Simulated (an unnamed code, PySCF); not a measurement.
CH₆OSiZn (SMILES [CH3][Zn][O][SiH3]), singlet, geometry from GFN2-xTB (such geometries of metal compounds can be far from the true shape), with bond 3-2 at 1.8 times its length. Base run: PySCF with CASSCF(6,6)/STO-3G.

Input for PySCF:
```python
from pyscf import gto, scf, mcscf
import numpy

mol = gto.Mole()
mol.atom = '''
    Zn   -0.473980    0.372877    0.575640
    C    -1.602169    1.260418    1.945806
    H    -2.113737    0.003990    3.345672
    H    -2.508168    1.655665    1.503352
    H    -1.070934    2.081596    2.410864
    O     0.521488   -0.410252   -0.633337
    Si    1.432141   -1.126658   -1.739310
    H     0.553518   -1.911758   -2.616190
    H     2.391052   -1.997873   -1.047390
    H     2.131430   -0.083634   -2.501132
'''
mol.basis = 'sto-3g'
mol.charge = 0
mol.spin = 0
mol.verbose = 3
mol.build()

mf = scf.RHF(mol)
mf.kernel()
mc = mcscf.CASSCF(mf, 6, 6)
mc.fix_spin_(ss=0.0)
mc.kernel()
occ = numpy.linalg.eigvalsh(mc.fcisolver.make_rdm1(mc.ci, mc.ncas, mc.nelecas))[::-1]
ss = mc.fcisolver.spin_square(mc.ci, mc.ncas, mc.nelecas)[0]
print('natural occupations', occ.round(4), ' <S^2>', round(ss, 4))
```

Programs used: unnamed code, PySCF; a row that names a program was run with it.

Each row names what was changed in the base input (with any setting that the change needs).

```tsv
change	ΔE vs base (mEh)	natural occupations	<S^2> of the state
base	0.000	1.98 1.79 1.72 0.29 0.20 0.02	0.00
active space = 2 electrons, 4 orbitals	94.726	1.75 0.22 0.01 0.01	0.00
conv_tol = 1e-5	0.350	1.99 1.79 1.72 0.28 0.20 0.02	0.00
state_average = 2 states	-66.905	-	-
orbitals = fixed (CASCI)	83.595	1.99 1.91 1.76 0.24 0.05 0.05	0.00
fix_spin_ = off	0.000	1.98 1.79 1.72 0.29 0.20 0.02	0.00
active space = 6 electrons, 7 orbitals	-7.483	1.98 1.78 1.69 0.30 0.19 0.04 0.01	0.00
active space = 2 electrons, 2 orbitals	98.682	1.76 0.24	0.00
orbitals = fixed (CASCI); correction = SC-NEVPT2	[?]	1.99 1.91 1.76 0.24 0.05 0.05	0.00
code = unnamed	-67.931	-	-
start = MP2 natural orbitals	0.000	1.98 1.79 1.72 0.29 0.20 0.02	0.00
```

Problem. One entry is withheld; supply it.

Solution. 
- orbitals = fixed (CASCI); correction = SC-NEVPT2, ΔE vs base (mEh): -146.5

Active orbitals are taken around the Fermi level unless the row says otherwise; CASSCF can end in different local minima, and two programs can end on different orbitals. State-averaged rows give the lowest state. Here the base run is not the lowest CASSCF(6,6) solution: the state-averaged and the unnamed code runs lie below it because they ended on other active orbitals, not because averaging or a change of program lowers the energy as such.
